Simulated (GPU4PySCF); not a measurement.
Computed IR spectrum (relative IR intensity) of a molecule C₉H₁₄O₃Si. Geometry: PBE-D3(BJ)/def2-TZVP. The values are those of a single conformer. Computed with PBE-D3(BJ)/def2-TZVP (GPU4PySCF). Frequencies are harmonic and unscaled.

Lines under 2 % of the strongest are left out, and lines within 2 cm⁻¹ are merged.

ν (cm⁻¹): 165 (vw), 469 (m), 478 (w), 647 (w), 689 (w), 730 (w), 741 (m), 808 (m), 817 (m), 1074 (vs), 1078 (s), 1117 (m), 1164 (w), 1167 (m), 1171 (vw), 1420 (vw), 1447 (vw), 2932 (m), 2940 (m), 2990 (w), 2999 (w), 3035 (m), 3115 (w), 3123 (w) (against the strongest line: vs over 80 %, s over 45 %, m over 15 %, w over 4 %, vw less)

Question: Identify the compound among the candidates.
A) CO[Si](OC)(OC)c1ccccc1
B) COC(=O)c1cc([Si](C)(C)C)co1
C) C#C/C=C/C=C/[Si](OC)(OC)OC
D) COC(=O)c1ccoc1[Si](C)(C)C

Answer: A, CO[Si](OC)(OC)c1ccccc1
